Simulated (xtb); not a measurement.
[Nb6Cl12(H2O)6]2+ (charge 2, multiplicity 1), GFN2-xTB run with xtb. The run did not converge; its last values are not results.

```
xtb start.xyz --ohess tight --gfn 2 --chrg 2 --uhf 0 --iterations 400

# start.xyz
36

Nb     2.124600    -0.020100     0.004500
Nb     0.047900     2.051500    -0.001800
Nb     0.033300     0.003100     2.042300
Nb    -1.963800     0.007700    -0.003200
Nb     0.050700    -2.051900    -0.010200
Nb     0.049600     0.010200    -2.052700
Cl     2.495600     2.435900     0.000600
Cl     2.501400     0.010900     2.427700
Cl     2.484200    -2.421600     0.019700
Cl     2.483300     0.003000    -2.422100
Cl     0.044700     2.435000     2.441600
Cl    -2.373100     2.438800     0.007000
Cl     0.025300     2.448100    -2.441700
Cl    -2.395600     0.008200     2.439800
Cl     0.049100    -2.437800     2.433000
Cl    -2.379400    -2.413000     0.007800
Cl    -2.377000     0.016500    -2.434200
Cl     0.044300    -2.421200    -2.426300
O      4.402000    -0.002400     0.002600
H      4.675500    -0.826000     0.433100
H      4.684100     0.795600     0.503000
O      0.061100     4.335700    -0.008800
H     -0.367200     4.663900     0.817000
H     -0.463800     4.655600    -0.795300
O      0.069400    -0.006500     4.354500
H     -0.384800    -0.818800     4.647000
H     -0.462500     0.777800     4.664100
O     -4.289500     0.013000     0.011700
H     -4.589900    -0.839300    -0.435500
H     -4.601400     0.808600    -0.526600
O      0.047600    -4.348400     0.002600
H     -0.368600    -4.654000    -0.855300
H     -0.458800    -4.629400     0.797400
O      0.055700     0.002300    -4.347400
H      0.479000    -0.824700    -4.654600
H      0.567200     0.793800    -4.641200
```

The last lines of the output:

```
 398   -100.9964516 -0.586889E-05  0.466E-02    0.05       1.0  T
 399   -100.9964621 -0.105501E-04  0.452E-02    0.05       1.0  T
 400   -100.9964701 -0.792351E-05  0.436E-02    0.05       1.0  T

   *** convergence criteria cannot be satisfied within 400 iterations ***

         #    Occupation            Energy/Eh            Energy/eV
      -------------------------------------------------------------
         1        2.0000           -2.9433705             -80.0932
       ...           ...                  ...                  ...
        74        2.0000           -0.7035085             -19.1434
        75        2.0000           -0.7001855             -19.0530
        76        2.0000           -0.6961416             -18.9430
        77        2.0000           -0.6934874             -18.8708
        78        1.9999           -0.6886826             -18.7400
        79        1.9929           -0.6848130             -18.6347
        80        1.4741           -0.6804336             -18.5155 (HOMO)
        81        0.5331           -0.6784926             -18.4627 (LUMO)
        82        0.0000           -0.6675902             -18.1661
        83        0.0000           -0.6673171             -18.1586
        84                         -0.6583746             -17.9153
        85                         -0.6577757             -17.8990
       ...                                ...                  ...
       198                          6.9934749             190.3021
      -------------------------------------------------------------
                  HL-Gap            0.0019410 Eh            0.0528 eV
             Fermi-level           -0.6794543 Eh          -18.4889 eV


last geometry written to: xtblast.xyz

########################################################################
[ERROR] Program stopped due to fatal error
-9- Geometry optimization failed
-8- xtb_calculator_singlepoint: Electronic structure method terminated
-7- scf: Self consistent charge iterator did not converge
-6- xtb_geoopt: Trying to recover from failed geometry optimization
-5- xtb_geoopt: Geometry optimization did not converge
-4- optimizer_ancopt: Could not relax/optimize structure
-3- optimizer_relax: SCF not converged, aborting...
-2- xtb_calculator_singlepoint: Electronic structure method terminated
-1- scf: Self consistent charge iterator did not converge
########################################################################
```
